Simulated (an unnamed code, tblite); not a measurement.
Cost and result up the ladder for MgMe(SMe) (C2H6MgS) (10 atoms). Total charge 0; singlet. Geometry: PBE-D4/def2-SVP.

```xyz
10

Mg   -0.087    0.352   -0.829
C    -2.010    0.844   -1.509
H    -2.456    1.671   -0.917
H    -2.703   -0.022   -1.444
H    -1.991    1.172   -2.570
S     2.075   -0.157   -0.117
C     1.811   -0.854    1.576
H     1.176   -0.209    2.215
H     2.807   -0.925    2.055
H     1.376   -1.872    1.539
```

The unnamed code on 4 threads of Intel Xeon on a shared host; xTB runs through tblite. Times are rough, summed over both states, and most runs start from the orbitals of an earlier one. PBE0-D4/def2-TZVP serves as the yardstick here, not as an exact answer. The other state is a triplet.

The xTB rows come from tblite. HOMO above LUMO, or a gap near zero within one spin, warns that the state may not be the lowest or that an electron is smeared out.

xTB has no spin-polarisation term.

```
                            level  functions  wall time  vertical triplet (eV)  difference from PBE0-D4/def2-TZVP (eV)                                  remarks
                         GFN2-xTB         32          –                   2.47                                   -1.57                                        –
                         GFN1-xTB         33          –                   3.46                                   -0.59                                        –
                 PBE-D4/def2-TZVP        167       12 s                   3.70                                   -0.35  gap within one spin near zero (triplet)
                PBE0-D4/def2-TZVP        167       20 s                   4.04                                    0.00                                        –
r2SCAN-D4/def2-TZVP (with forces)        167       20 s                   3.87                                   -0.17  gap within one spin near zero (triplet)
```
